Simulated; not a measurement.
Values are calculated unless marked as measured or tabulated.
Problem. These are the eigenvalues of the occupied orbitals of an atom or ion with whole-number occupations (eV). Level of theory: non-relativistic Kohn-Sham, Slater X-alpha with alpha = 0.583, spin-unpolarised, spherical densities, point nucleus (a radial shooting solver on a logarithmic mesh with Libxc functionals).

orbital  eigenvalue
1s        -98047.92
2s        -16959.78
2p        -16401.45
3s        -4261.744
3p        -3989.389
3d        -3479.602
4s        -1075.010
4p        -950.3168
4d        -717.8646
4f        -396.6252
5s        -246.8530
5p        -199.2703
5d        -116.6774
6s         -53.3505
6p         -40.0020
5f         -26.5809

Which element is it, and in what charge state? The configuration may be excited.

Solution. Z = 91, protactinium, charge +3: Pa3+ in [Rn] 5f2. The list shows which subshells hold electrons but not how many an open one holds; the 1s level, -3603.2 hartree, gives Z - s = 84.9 by -(Z - s)^2/2, which with screening narrows Z to a few neighbours, and the depths of the outer levels then fix element, charge and occupations together.

Time and hardware: the run behind this took 0.13 s of wall time on one thread (processor not recorded).
